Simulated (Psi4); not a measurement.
A dimer, BCl3 ··· F2 (SMILES ClB(Cl)Cl and FF), singlet; the first 4 atoms form monomer A.

```
6

Cl    -1.4146    -1.0219     0.0166
B      0.0000     0.0000    -0.0003
Cl    -0.1776     1.7362     0.0038
Cl     1.5922    -0.7143    -0.0201
F      3.6641    -3.5222    -0.1005
F      4.4162    -2.6624     0.7028
```

What interaction energy does SAPT0/jun-cc-pVDZ, frozen core in Psi4 1.11 give, and which attractive term is the largest?

Total -0.02 kJ/mol: electrostatics -0.54, exchange 1.92, induction -0.07, dispersion -1.34. The most attractive term is dispersion.
